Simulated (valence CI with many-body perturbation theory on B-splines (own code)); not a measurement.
Hs²⁵⁺: M1 decay

Calculated by valence CI with perturbative core correlation (CI+MBPT): five valence electrons over a frozen Dirac-Fock core [Xe] 4f14 5d10, radial functions for each j: 7 s, 7 p, 7 d, 7 f, 4 g, 2 h, with the one-electron correlation potential Σ1, the two-electron term Σ2, the three-electron term Σ3, Breit, model QED; selected CI, second order for the rest, scaled by the run's own slope (own B-spline code, finite nucleus).

No measured spectrum was set against this ion. As an estimate, terms of the open shell hold to a few per cent of their energy, and close levels can change places; configurations with another count of f electrons can be misplaced by thousands of cm⁻¹. Core correlation moves these levels by up to 14000 cm⁻¹, and in measured spectra 5 to 20 % of such shifts remained as error; rates that hang on mixing are uncertain with them. Among the levels kept, up to 360 cm⁻¹ of a level comes from second order outside the variational space, and about a tenth of that is noise between levels of different J, which matters for small intervals. The start configuration was taken from a lighter ion of the sequence.

Lines 51 to 72 of 72 in falling wavelength, among levels below 15.047 eV, chosen from the decays that carry over 1 % of a level's rate. Wavelengths and rates use the calculated energies, so an error of 2000 cm⁻¹ moves a line at 1878 Å by 3.8 % and its rate by three times that or more. Weak lines are less certain than strong ones. Lines between different terms over intervals too small for the method are left out, as are lines whose strength nearly cancels. The highest levels of a list are the least certain.

Levels are named by their leading jj configuration (3d3/2^4 stands for four electrons in 3d with j = 3/2), which in mixed levels can hold well under half, so a name can repeat and another be missing. Letters in brackets count levels of one name in rising energy.

| λ vac (Å) | Upper | Lower | Type | A (s⁻¹) | Branch % |
| --- | --- | --- | --- | --- | --- |
| 1878 | (5f5/2 5f7/2^2 6s^2) J=3/2 | (5f5/2^2 5f7/2 6s^2) J=5/2 [a] | M1 | 4.47e+02 | 6.9 |
| 1863 | (5f5/2^3 5f7/2 6s) J=7/2 [a] | (5f5/2^4 6s) J=7/2 | M1 | 1.58e+03 | 26.0 |
| 1854 | (5f5/2 5f7/2^2 6s^2) J=9/2 | (5f5/2^2 5f7/2 6s^2) J=9/2 [a] | M1 | 2.42e+03 | 45.7 |
| 1851 | (5f5/2^3 5f7/2 6s) J=11/2 [b] | (5f5/2^4 6s) J=9/2 | M1 | 5.23e+02 | 7.5 |
| 1778 | (5f5/2 5f7/2^2 6s^2) J=13/2 | (5f5/2^2 5f7/2 6s^2) J=11/2 [a] | M1 | 4.08e+03 | 91.8 |
| 1733 | (5f5/2^2 5f7/2 6s^2) J=9/2 [a] | (5f5/2^3 6s^2) J=9/2 | M1 | 1.77e+03 | 95.3 |
| 1708 | (5f5/2^3 5f7/2 6s) J=5/2 [a] | (5f5/2^4 6s) J=7/2 | M1 | 4.07e+02 | 1.8 |
| 1700 | (5f5/2 5f7/2^2 6s^2) J=11/2 | (5f5/2^2 5f7/2 6s^2) J=9/2 [a] | M1 | 1.44e+03 | 44.2 |
| 1699 | (5f5/2^3 5f7/2 6s) J=3/2 [c] | (5f5/2^4 6s) J=3/2 | M1 | 8.04e+02 | 2.4 |
| 1627 | (5f5/2^2 5f7/2 6s^2) J=5/2 [b] | (5f5/2^3 6s^2) J=3/2 | M1 | 7.70e+02 | 35.4 |
| 1625 | (5f5/2^2 5f7/2 6s^2) J=1/2 | (5f5/2^3 6s^2) J=3/2 | M1 | 1.35e+03 | 46.1 |
| 1623 | (5f5/2^3 5f7/2 6s) J=7/2 [c] | (5f5/2^4 6s) J=9/2 | M1 | 9.97e+02 | 5.4 |
| 1622 | (5f5/2^2 5f7/2 6s^2) J=3/2 [b] | (5f5/2^3 6s^2) J=3/2 | M1 | 3.97e+01 | 1.1 |
| 1584 | (5f5/2^3 5f7/2 6s) J=9/2 [b] | (5f5/2^4 6s) J=7/2 | M1 | 5.24e+02 | 10.2 |
| 1583 | (5f5/2^3 5f7/2 6s) J=7/2 [b] | (5f5/2^4 6s) J=7/2 | M1 | 7.51e+01 | 1.0 |
| 1482 | (5f5/2^2 5f7/2 6s^2) J=7/2 [a] | (5f5/2^3 6s^2) J=9/2 | M1 | 4.02e+02 | 21.8 |
| 1476 | (5f5/2 5f7/2^2 6s^2) J=9/2 | (5f5/2^2 5f7/2 6s^2) J=11/2 [a] | M1 | 4.93e+02 | 9.3 |
| 1377 | (5f5/2 5f7/2^2 6s^2) J=11/2 | (5f5/2^2 5f7/2 6s^2) J=11/2 [a] | M1 | 5.23e+02 | 16.0 |
| 1353 | (5f5/2^3 5f7/2 6s) J=7/2 [c] | (5f5/2^4 6s) J=7/2 | M1 | 5.95e+02 | 3.2 |
| 1310 | (5f5/2^2 5f7/2 6s^2) J=7/2 [b] | (5f5/2^3 6s^2) J=9/2 | M1 | 4.37e+01 | 2.3 |
| 1160 | (5f5/2^2 5f7/2 6s^2) J=11/2 [b] | (5f5/2^3 6s^2) J=9/2 | M1 | 8.70e+01 | 19.4 |
| 1083 | (5f5/2^2 5f7/2 6s^2) J=9/2 [b] | (5f5/2^3 6s^2) J=9/2 | M1 | 4.74e+01 | 4.6 |

Time and hardware: the run behind this took 25 min (wall time) on one thread of Intel Xeon at 2.3 GHz. The host was shared with other jobs.
